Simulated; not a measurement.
Results of a calculation; reference values are marked as such.
Question: Species: Fr XLVIII. Configuration: [Kr] 4d4. Code: a radial shooting solver on a logarithmic mesh with Libxc functionals. Model: non-relativistic Kohn-Sham, TPSS, spin-polarised, spherical densities, point nucleus; open shells are filled with parallel spins first (spin-orbit coupling, left out, can overturn this in heavy ions); meta-GGA in the generalised Kohn-Sham scheme; relativity is left out, which matters for an element this heavy. Some entries of the table are withheld. Estimate them.

orbital  occ.  eigenvalue (Ry)  <1/r> (bohr^-1)
1s down     1        -6743.161            86.46
1s up       1        -6743.159            86.46
2s up       1        -1293.399            20.46
2s down     1        -1292.951            20.46
2p up       3        -1254.272            20.49
2p down     3        -1253.939            20.49
3s up       1        -438.9251            8.134
3s down     1        -438.7643            8.140
3p up       3        -420.6778            8.087
3p down     3        -420.4885            8.090
3d up       5        -387.2818            8.008
3d down     5        -386.9218            8.007
4s up       1        -207.0989            4.063
4s down     1        -206.0738            4.052
4p up       3              (1)            4.010
4p down     3              (2)            4.000
4d up       4        -184.0404              (3)
4d down     0        -182.9681              (4)

Answer: 
(1) 4p up eigenvalue (Ry): -198.7892
(2) 4p down eigenvalue (Ry): -197.7466
(3) 4d up <1/r> (bohr^-1): 3.909
(4) 4d down <1/r> (bohr^-1): 3.904

The calculation behind this needed 0.12 s of wall time on one thread (processor not recorded).
